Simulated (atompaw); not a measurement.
PBE PAW (atompaw) dataset for Th, scalar-relativistic all-electron reference.

Th (Z = 90), PAW, made with atompaw 4.2.0.5 (PBE, scalar-relativistic). Core [Xe] 4f14 5d10, reference 5f0 6s2 6p6 6d2 7s2 7p0. Waves: 6s (bound): rc 2.05 bohr; 7s (bound): rc 3.00 bohr; 6p (bound): rc 3.00 bohr; 7p (bound, empty): rc 3.00 bohr; 6d (bound): rc 3.00 bohr; 6d channel at 0.65 Ry: rc 2.90 bohr; 5f (bound, empty): rc 3.00 bohr; 5f channel at 0.45 Ry: rc 1.25 bohr. Local part: troulliermartins scheme with l = 4 at 1 Ry, radius 2.25 bohr. Core correction: smooth core density matched at 1.85 bohr. Augmentation charge: sinc compensation charge, radius 2.80 bohr; PAW radius 3.00 bohr; waves and projectors: custom polynom gramschmidtortho.

All-electron outer shells of the reference configuration (PBE, scalar-relativistic, ld1.x):

| shell | level (eV) | outermost node (bohr) | outermost maximum (bohr) |
| --- | --- | --- | --- |
| 5p | -190.57 | 0.42 | 0.73 |
| 5d | -90.90 | 0.44 | 0.83 |
| 6s | -45.89 | 0.81 | 1.42 |
| 6p | -23.33 | 0.93 | 1.67 |
| 7s | -4.41 | 1.82 | 3.53 |
| 5f | -3.80 | 0.46 | 1.15 |
| 6d | -3.08 | 1.13 | 2.43 |
| 7p | -1.25 | 2.27 | 4.89 |

(1) Estimate the cutoffs (Ry, on a coarse ladder) from which the occupation-weighted sum of valence levels, in a spherical-Bessel basis at the reference potential, stays within 10 and 1 mRy of its value at 400 Ry.

(2) What does a ghost test show?

(3) Is the overlap operator S = 1 + Σ q|β⟩⟨β| positive definite (Bessel basis up to 400 Ry)?

Results:

(1) 10 Ry and 18 Ry.

(2) Ghost state, extra bound levels that the all-electron valence spectrum of the same l lacks: s at -9.0 eV. A true bound ghost makes a file unfit for plane-wave use.

(3) Yes: its lowest eigenvalue is 0.09 (f channel).

The atompaw run behind this took 14 s of wall time on one thread (processor not recorded).
